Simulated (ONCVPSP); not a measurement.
Pseudopotential generation for silver (Ag): ONCV, PBEsol, scalar-relativistic.

ONCVPSP 4.0.1 input, shortened (lines: element, Z, core and valence counts, functional; n l f; lmax; l rc ep ncon nbas qcut; lloc lpopt rc5 dvloc0; l nproj debl; icmod fcfact rcfact), PBEsol, scalar-relativistic:

```
  Ag 47.00    6    4  -116133      upf
    1    0    2.00
    2    0    2.00
    2    1    6.00
    3    0    2.00
    3    1    6.00
    3    2   10.00
    4    0    2.00
    4    1    6.00
    4    2   10.00
    5    0    0.75
    3
    0    1.35    0.00    4    8   11.10
    1    1.10    0.00    3    7    6.50
    2    1.20    0.00    4    8    7.40
    3    1.40    0.13    4    8    6.80
    2    5    1.20    0.00
    0    2    2.20
    1    3    0.50
    2    0    3.20
    3    3    1.30
    3    4.25    1.05
```

All-electron outer shells of the reference configuration (PBEsol, scalar-relativistic, ld1.x):

| shell | level (eV) | outermost node (bohr) | outermost maximum (bohr) |
| --- | --- | --- | --- |
| 3d | -360.38 | – | 0.27 |
| 4s | -96.88 | 0.44 | 0.82 |
| 4p | -60.44 | 0.44 | 0.87 |
| 4d | -9.37 | 0.43 | 1.04 |
| 5s | -6.03 | 1.11 | 2.46 |

Task: Does the generator finish with these settings?

Result: No. ONCVPSP 4.0.1 stopped with "test_data: rc < rc(lloc) for l = 1. Not allowed.": the input breaks a rule of the program: no channel may have a smaller radius than the local channel.

Time and hardware: the ONCVPSP run behind this lasted 0.01 s of wall time on one thread (processor not recorded).
